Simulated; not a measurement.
`CS[SiH](Cl)Cl`. Total charge 0; spin multiplicity 1.

```
atom    x (Å)    y (Å)    z (Å)
  C1   0.5136  -0.1553   1.4414
  S2   1.3699  -0.0370  -0.1569
 Si3  -0.2765   0.1468  -1.4455
 Cl4  -1.5290  -1.4683  -1.3137
 Cl5  -1.4068   1.7966  -1.0039
  H6  -0.0616   0.7482   1.6382
  H7  -0.1330  -1.0310   1.4685
  H8   1.2920  -0.2586   2.1960
  H9   0.2314   0.2586  -2.8241
```

(1) What are the harmonic wavenumbers in cm⁻¹ at PBE0-D4/def2-TZVP (finite differences of forces, unscaled)? (Estimate.)

(2) Is this a minimum?

(3) Give the ideal-gas thermochemistry at 298.15 K and 1 bar (rigid rotor, harmonic oscillator; point group Cs, symmetry number 1).

## Answers

(1) Computed: 57, 114, 128, 181, 186, 304, 468, 571, 580, 722, 778, 786, 975, 991, 1348, 1466, 1475, 2280, 3073, 3170, 3172.

(2) Yes, all 21 modes are real.

(3) Zero-point energy 136.5 kJ/mol; H(298) − E = 159.0 kJ/mol; entropy 373.2 J/(mol·K), of which translation 171.1, rotation 120.8, vibration 81.3; G(298) − E = 47.7 kJ/mol. Modes under 100 cm⁻¹ are hindered rotations or soft bends, so the harmonic entropy is rough.

Wall times of runs on this molecule (9 atoms): PBE0-D4/def2-TZVP relaxation, 1.7 min; PBE0-D4/def2-TZVP vibrational analysis, 8.4 min. They ran on 2 threads (processor not recorded). The program was a development build.
